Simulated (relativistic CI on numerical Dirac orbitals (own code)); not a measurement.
Energy levels of Bk30+

Method of calculation: Dirac-Coulomb-Breit CI, orbitals from a KLI potential per configuration, a model potential for QED, unscaled Slater integrals (own radial code, finite nucleus).

CI space (outside the closed core [Kr] 4d10): 4f14 5s2 5p5, 4f14 5s 5p6, 4f14 5s2 5p4 5d, 4f14 5s 5p5 5d, 4f14 5s2 5p4 5f, 4f14 5s2 5p4 5g, 4f14 5s 5p5 5f, 4f13 5s2 5p6, 4f14 5p6 5d, 4f14 5s2 5p4 6s, 4f14 5s 5p4 5d2, 4f14 5s 5p5 5g, 4f14 5s2 5p3 5d 5f. Double excitations out of closed p, d and f shells are left out; levels of such configurations are missing from the list, as are those of other unlisted configurations, and high levels can miss mixing partners.

The lowest level is 4f14 5s2 5p5 2P°_3/2, with 100 % of that term; Hund's rules for 4f14 5s2 5p5 give 2P° with J = 3/2, in agreement.

```tsv
No.	Configuration	Term	J	E (eV)	%	Landé g	jj configuration (%)
1	4f14 5s2 5p5	2P°	3/2	0.000	100	1.331	5p3/2^3 (100)
2	4f14 5s2 5p5	2P°	1/2	95.945	100	0.661	5p1/2 5p3/2^4 (100)
3	4f14 5s2 5p4 5d	4D	3/2	112.882	35	1.185	5p3/2^2 5d3/2 (99)
4	4f14 5s2 5p4 5d	4D	5/2	114.719	40	1.201	5p3/2^2 5d3/2 (94)
5	4f14 5s2 5p4 5d	4P	1/2	114.903	47	1.642	5p3/2^2 5d3/2 (96)
6	4f14 5s2 5p4 5d	2F	7/2	116.356	34	1.120	5p3/2^2 5d3/2 (99)
7	4f14 5s2 5p4 5d	2D	3/2	122.520	64	0.849	5p3/2^2 5d3/2 (97)
8	4f14 5s2 5p4 5d	2F	7/2	130.349	49	1.249	5p3/2^2 5d5/2 (98)
9	4f14 5s2 5p4 5d	4F	9/2	131.203	68	1.261	5p3/2^2 5d5/2 (99)
10	4f14 5s2 5p4 5d	2P	1/2	133.027	53	1.284	5p3/2^2 5d5/2 (93)
11	4f14 5s2 5p4 5d	2D	5/2	140.210	53	1.214	5p3/2^2 5d5/2 (99)
12	4f14 5s2 5p4 5d	2P	3/2	144.287	37	1.192	5p3/2^2 5d5/2 (94)
13	4f14 5s2 5p4 5d	2D	5/2	147.074	53	1.164	5p3/2^2 5d5/2 (92)
14	4f14 5s 5p6	2S	1/2	176.753	84	2.005	5s (84)
15	4f14 5s2 5p4 5d	4D	1/2	205.388	80	0.188	5p1/2 5p3/2^3 5d3/2 (97)
16	4f14 5s2 5p4 5d	4D	3/2	208.679	34	0.959	5p1/2 5p3/2^3 5d3/2 (95)
17	4f14 5s2 5p4 5d	4F	5/2	211.396	48	0.991	5p1/2 5p3/2^3 5d3/2 (99)
18	4f14 5s2 5p4 5d	2G	7/2	212.309	59	1.008	5p1/2 5p3/2^3 5d3/2 (99)
19	4f14 5s2 5p4 5d	2D	5/2	223.508	52	1.153	5p1/2 5p3/2^3 5d3/2 (95)
20	4f14 5s2 5p4 5d	2S	1/2	223.559	39	1.815	5p1/2 5p3/2^3 5d3/2 (88)
21	4f14 5s2 5p4 5d	2P	3/2	223.586	49	1.287	5p1/2 5p3/2^3 5d3/2 (91)
22	4f14 5s2 5p4 5d	4D	7/2	224.432	44	1.303	5p1/2 5p3/2^3 5d5/2 (99)
23	4f14 5s2 5p4 5d	2P	3/2	226.986	49	1.241	5p1/2 5p3/2^3 5d5/2 (96)
24	4f14 5s2 5p4 5d	2F	5/2	228.236	47	1.138	5p1/2 5p3/2^3 5d5/2 (99)
25	4f14 5s2 5p4 5d	2G	9/2	228.711	68	1.178	5p1/2 5p3/2^3 5d5/2 (99)
26	4f14 5s2 5p4 5d	2D	5/2	230.391	53	1.241	5p1/2 5p3/2^3 5d5/2 (98)
27	4f14 5s2 5p4 5d	2F	7/2	233.083	75	1.148	5p1/2 5p3/2^3 5d5/2 (99)
28	4f14 5s2 5p4 5d	2D	3/2	244.700	67	0.851	5p1/2 5p3/2^3 5d5/2 (90)
29	4f14 5s2 5p4 5d	2P	1/2	248.618	70	1.053	5p1/2 5p3/2^3 5d5/2 (91)
30	4f14 5s2 5p4 5f	4F°	5/2	278.410	33	1.022	5p3/2^2 5f5/2 (79)
```

Energies count from the lowest computed level; ° marks odd parity. Filled j subshells are mostly left out of the jj labels.

The mean weight of the leading LS term, summed over parents, in these 30 levels is 56 %, and that of the leading jj configuration (from the same eigenvectors) 95 %, so jj coupling describes them better and the LS labels are nominal.

At this charge energies of transitions that change n are usually good to better than 1 %, and those within a shell (Δn = 0) to a few per cent.

LS names give the leading component of a level, which can be under half, so a name can repeat, a term be missing and a line seem to break the LS rules.

The run behind this took 0.85 s (wall time) on one thread of Intel Xeon 6975P-C (Granite Rapids). The host was shared with other jobs.
